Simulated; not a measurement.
Exchange energies: the exact (Fock) value of the Kohn-Sham orbitals and density-functional approximations, as 100 (|E| - |E exact|)/|E exact|, negative where the magnitude is too small. Species: Li2+ 1s1; Fr4+ [Hg] 6p3; N4+ [He] 2s1; Bh [Rn] 5f14 6d5 7s2; Hg+ [Xe] 4f14 5d10 6s1. Calculated with a radial shooting solver on a logarithmic mesh with Libxc functionals: non-relativistic Kohn-Sham, PBE, spin-polarised, spherical densities, point nucleus. Every spin shell is full or empty, so the densities are truly spherical. Functionals are evaluated on that one density, not self-consistently.

[
 {"functional": "exact (hartree)", "Li2+": "-0.931374", "Fr4+": "-393.276", "N4+": "-4.66478", "Bh": "-553.071", "Hg+": "-344.931"},
 {"functional": "LDA", "Li2+": "-14.16", "Fr4+": "-3.71", "N4+": "-13.29", "Bh": "-3.33", "Hg+": "-3.78"},
 {"functional": "B88", "Li2+": "-0.74", "Fr4+": "+0.02", "N4+": "-0.32", "Bh": "+0.05", "Hg+": "+0.08"},
 {"functional": "PBE", "Li2+": "-1.95", "Fr4+": "-0.38", "N4+": "-1.30", "Bh": "-0.33", "Hg+": "-0.33"},
 {"functional": "PBEsol", "Li2+": "-6.22", "Fr4+": "-1.78", "N4+": "-5.59", "Bh": "-1.60", "Hg+": "-1.78"},
 {"functional": "revPBE", "Li2+": "-0.48", "Fr4+": "-0.30", "N4+": "+0.01", "Bh": "-0.27", "Hg+": "-0.24"},
 {"functional": "RPBE", "Li2+": "-0.26", "Fr4+": "-0.27", "N4+": "+0.30", "Bh": "-0.24", "Hg+": "-0.21"},
 {"functional": "PW91", "Li2+": "-1.65", "Fr4+": "0.00", "N4+": "-0.99", "Bh": "+0.03", "Hg+": "+0.06"},
 {"functional": "B86b", "Li2+": "-1.00", "Fr4+": "-0.05", "N4+": "-0.40", "Bh": "-0.03", "Hg+": "+0.02"},
 {"functional": "G96", "Li2+": "-0.31", "Fr4+": "+0.43", "N4+": "-0.12", "Bh": "+0.47", "Hg+": "+0.48"},
 {"functional": "EV93", "Li2+": "+3.89", "Fr4+": "-0.57", "N4+": "+4.34", "Bh": "-0.58", "Hg+": "-0.50"},
 {"functional": "revTPSS", "Li2+": "+0.06", "Fr4+": "-0.93", "N4+": "+0.23", "Bh": "-0.88", "Hg+": "-0.89"},
 {"functional": "r2SCAN", "Li2+": "+0.07", "Fr4+": "-0.23", "N4+": "-0.18", "Bh": "-0.25", "Hg+": "-0.16"}
]

Cost: 5 timed runs behind this took 0.1 to 0.53 s of wall time each (median 0.43 s), on one thread (processor not recorded).
